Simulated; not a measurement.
A set of 12 reactions (ligand exchange), with CCSD(T)/CBS values in kJ/mol:

```
                                                                               reaction      ΔE
                          `B[SiH](B)CF` + `C[NH][GeH3]` → `B[N](C)[GeH3]` + `B[SiH2]CF`  -174.0
                                  `[AlH2][S][SiH3]` + `OCS` → `[AlH2][O]CS` + `[SiH3]S`   -36.8
                                      `N#[C][GaH][Cl]` + `BS` → `B[S][GaH][Cl]` + `C#N`   -44.5
                                `Cl[SiH2][CH2][GaH2]` + H–F → `[F][GaH2]` + `C[SiH2]Cl`   -79.0
`BN([SiH2][SiH3])[SiH2]Cl` + `N[Si](O)(O)F` → `O[Si](O)(F)N[SiH2]Cl` + `BN[SiH2][SiH3]`   -12.1
           `B[SiH2]C[SiH3]` + `C[SiH2][AlH][OH]` → `C[SiH2][AlH][O][SiH3]` + `B[SiH2]C`  -104.2
                   `C[SiH](O)[SiH2]O` + `C=C[SiH2]N` → `C=C[SiH2]N[SiH2]O` + `C[SiH2]O`   -91.3
                                     `[Cl][GeH3]` + `NB(O)Cl` → `NB(Cl)[O][GeH3]` + HCl    50.7
    `C=N[SiH](C)[SiH3]` + `[OH][Sn][O][SiH3]` → `[SiH3][O][Sn][O][SiH3]` + `C=N[SiH2]C`  -109.5
                   `[NH2][SbH][SiH3]` + `S[SiH2]Cl` → `[SiH3]S[SiH2]Cl` + `[NH2][SbH2]`   -32.2
                             `O=C[BH][GeH3]` + `O[SiH2]F` → `F[SiH2][O][GeH3]` + `BC=O`   -35.4
                                       `B[Se][SiH2]C` + `CBN` → `CBN[SiH2]C` + `B[SeH]`    18.6
```

Calculated with an electronic-structure code (gas phase, PBE0-D4/def2-TZVP geometries, no zero-point term in ΔE). CBS: MP2 limit from def2 TZ/QZ plus the TZ coupled-cluster correction, frozen cores. This one scheme is used for every species. Functionals use def2-TZVPP. B3LYP here is the variant with VWN-RPA as its local correlation; programs differ in this. Elements past krypton have def2 core potentials. For Ga, Ge, Sb, Se, Sn outer-core shells are correlated without core-valence functions, which leaves a few kJ/mol of doubt a bond. Scalar relativity is left out up to krypton. One conformer a species, not always the lowest. Close contacts that the SMILES don't draw, and that count in the energies: S···Al 2.54 Å in `[AlH2][O]CS`; Ga···Cl 2.78 Å in `Cl[SiH2][CH2][GaH2]`.

(1) Give the mean, mean absolute and largest difference (level minus CCSD(T)/CBS, kJ/mol) for: PBE-D4, r2SCAN-D4, PBE0-D4, ωB97M-V, r2SCAN, B3LYP, HF/def2-TZVPP, MP2/def2-TZVPP, SCS-MP2/def2-TZVPP, CCSD(T)/def2-TZVPP, HF/def2-QZVPP, MP2/def2-QZVPP, HF/CBS(def2), MP2/CBS(def2). (An estimate is asked.)

The largest T1 diagnostic in the set is 0.021, for `BC=O` (customary mark 0.02).

CCSD(T)/CBS is a level of theory with its own doubt, and the functionals carry their triple-zeta basis error, so these figures describe this set and don't rank the functionals.

Results:

(1) Computed: 
```
             level   mean  mean absolute  largest
            PBE-D4    8.1           10.7     29.8
         r2SCAN-D4    0.5            5.5    -14.9
           PBE0-D4    5.6            7.0     19.1
           ωB97M-V   -1.8            3.7    -11.1
            r2SCAN    0.6            6.2    -17.0
             B3LYP   -2.0            7.6    -32.9
     HF/def2-TZVPP  -11.3           16.3    -46.1
    MP2/def2-TZVPP   -3.4            4.2    -10.1
SCS-MP2/def2-TZVPP   -6.0            7.1    -14.8
CCSD(T)/def2-TZVPP   -1.7            2.9      6.5
     HF/def2-QZVPP  -12.5           17.2    -49.1
    MP2/def2-QZVPP   -2.8            3.7     -8.8
      HF/CBS(def2)  -12.7           17.3    -49.5
     MP2/CBS(def2)   -1.6            4.0     -7.9
```

Wall-clock times of runs on species here (2 to 15 atoms): PBE-D4/def2-TZVPP single point (48 runs), 0.2 to 8 s each on 2 to 4 threads, plus one NVIDIA H100 GPU for 4 of the runs; r2SCAN-D4/def2-TZVPP single point (48 runs), 0.5 to 12 s each on 2 to 4 threads, plus one NVIDIA H100 GPU for 4 of the runs; CCSD(T)/def2-QZVPP single point (8 runs), 0.75 s to 3.2 min each on 2 threads, plus one NVIDIA H100 GPU for 3 of the runs; wB97M-V/def2-TZVPP single point (48 runs), 0.55 to 27 s each on 2 to 4 threads, plus one NVIDIA H100 GPU for 4 of the runs; PBE0-D4/def2-TZVP relaxation (48 runs), 0.65 s to 2.2 min each on 2 to 4 threads, plus one NVIDIA H100 GPU for 5 of the runs; PBE0-D4/def2-TZVP vibrational analysis (37 runs), 1.2 s to 5.3 min each on 2 to 4 threads, plus one NVIDIA H100 GPU for 2 of the runs. They ran on various AMD EPYC, Arm Neoverse and Intel Xeon processors (where recorded). Some hosts and some GPUs were shared, and the program was a development build.
